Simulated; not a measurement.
Species: Np4+. Configuration: [Hg] 5f3 6p5.75 7p0.25 (fractional occupations, a model configuration).

Calculated with a radial shooting solver on a logarithmic mesh with Libxc functionals: Dirac Kohn-Sham, PW91, spin-unpolarised, spherical densities, point nucleus; open shells fill j = l - 1/2 first.

Energy parts (eV):
total: -785834.88
kinetic: 970482.19
electron-nucleus: -2031870.52
Hartree: 288871.58
exchange-correlation: -13318.13

Orbitals (lengths in bohr, moments of r in powers of bohr):
1s1/2: occ. 2; eigenvalue (eV) -118987.4; <r^2> 0.0002533; small-component weight 1.31e-01
2s1/2: occ. 2; eigenvalue (eV) -22345.99; <r^2> 0.003728; small-component weight 3.09e-02
2p1/2: occ. 2; eigenvalue (eV) -21550.47; <r^2> 0.002564; small-component weight 3.10e-02
2p3/2: occ. 4; eigenvalue (eV) -17507.44; <r^2> 0.003729; small-component weight 2.61e-02
3s1/2: occ. 2; eigenvalue (eV) -5691.563; <r^2> 0.02413; small-component weight 1.06e-02
3p1/2: occ. 2; eigenvalue (eV) -5331.235; <r^2> 0.02166; small-component weight 1.06e-02
3p3/2: occ. 4; eigenvalue (eV) -4396.948; <r^2> 0.02778; small-component weight 9.13e-03
3d3/2: occ. 4; eigenvalue (eV) -3831.205; <r^2> 0.02081; small-component weight 9.02e-03
3d5/2: occ. 6; eigenvalue (eV) -3642.936; <r^2> 0.02244; small-component weight 8.66e-03
4s1/2: occ. 2; eigenvalue (eV) -1490.443; <r^2> 0.1117; small-component weight 3.87e-03
4p1/2: occ. 2; eigenvalue (eV) -1327.829; <r^2> 0.1113; small-component weight 3.77e-03
4p3/2: occ. 4; eigenvalue (eV) -1082.863; <r^2> 0.1386; small-component weight 3.21e-03
4d3/2: occ. 4; eigenvalue (eV) -825.3720; <r^2> 0.1377; small-component weight 3.00e-03
4d5/2: occ. 6; eigenvalue (eV) -780.5055; <r^2> 0.1463; small-component weight 2.86e-03
4f5/2: occ. 6; eigenvalue (eV) -441.9755; <r^2> 0.1391; small-component weight 2.52e-03
4f7/2: occ. 8; eigenvalue (eV) -430.1718; <r^2> 0.1434; small-component weight 2.47e-03
5s1/2: occ. 2; eigenvalue (eV) -364.7153; <r^2> 0.4766; small-component weight 1.26e-03
5p1/2: occ. 2; eigenvalue (eV) -301.1093; <r^2> 0.5168; small-component weight 1.16e-03
5p3/2: occ. 4; eigenvalue (eV) -242.2096; <r^2> 0.6432; small-component weight 9.70e-04
5d3/2: occ. 4; eigenvalue (eV) -149.2406; <r^2> 0.8078; small-component weight 7.77e-04
5d5/2: occ. 6; eigenvalue (eV) -140.4378; <r^2> 0.8610; small-component weight 7.35e-04
5f5/2: occ. 3; eigenvalue (eV) -42.9276; <r^2> 1.885; small-component weight 3.67e-04
5f7/2: occ. 0; eigenvalue (eV) -41.8186; <r^2> 1.962; small-component weight 3.54e-04
6s1/2: occ. 2; eigenvalue (eV) -87.6965; <r^2> 2.213; small-component weight 3.23e-04
6p1/2: occ. 2; eigenvalue (eV) -68.4822; <r^2> 2.687; small-component weight 2.66e-04
6p3/2: occ. 3.75; eigenvalue (eV) -57.7396; <r^2> 3.397; small-component weight 2.13e-04
7p1/2: occ. 0.25; eigenvalue (eV) -26.1034; <r^2> 12.74; small-component weight 6.71e-05
7p3/2: occ. 0; eigenvalue (eV) -23.7257; <r^2> 15.24; small-component weight 5.77e-05

The highest occupied level is 7p1/2 at -26.103 eV. The configuration is held as typed, so some empty levels lie below it. Summed over all electrons, <r^2> = 49.19 bohr^2, which gives a Langevin (diamagnetic) susceptibility term of -39 x 10^-6 cm^3/mol. The density falls to 0.001 e/bohr^3 at r = 3.63 bohr.

Run time: the calculation behind this needed 0.26 s of wall time on one thread (processor not recorded).
